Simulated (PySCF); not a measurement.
C₂H₄Cl₄Si₂, SMILES Cl[SiH2]/C=C/[Si](Cl)(Cl)Cl (PBE0/def2-SVP optimised geometry):

```
12

Si    -1.323     1.655    -0.908
Cl    -0.702     2.653    -2.613
C     -0.678    -0.100    -0.952
C      0.124    -0.607     0.000
Si     0.762    -2.346     0.000
Cl     0.127    -3.328     1.685
Cl     2.812    -2.346     0.000
Cl     0.092    -3.357    -1.653
H     -2.812     1.669    -0.896
H     -0.775     2.346     0.291
H     -0.974    -0.745    -1.791
H      0.439     0.023     0.845
```

Method: PBE0/def2-TZVP run with PySCF.

### Question
What are the frontier orbital energies and the dipole moment?

### Answer
HOMO-2 -9.20 eV, HOMO-1 -8.86 eV, HOMO -8.78 eV, LUMO -1.96 eV, LUMO+1 -0.14 eV; dipole moment 1.34 D.

On the same geometry PySCF with PBE/def2-TZVP gives HOMO-2 -7.83 eV, HOMO-1 -7.62 eV, HOMO -7.48 eV, LUMO -2.87 eV, LUMO+1 -1.15 eV; dipole moment 1.23 D.

Meta-Löwdin charges at PBE0/def2-TZVP: Si1 0.69, Cl2 -0.30, C3 -0.31, C4 -0.35, Si5 0.97, Cl6 -0.27, Cl7 -0.26, Cl8 -0.27, H9 -0.09, H10 -0.09, H11 0.14, H12 0.14.
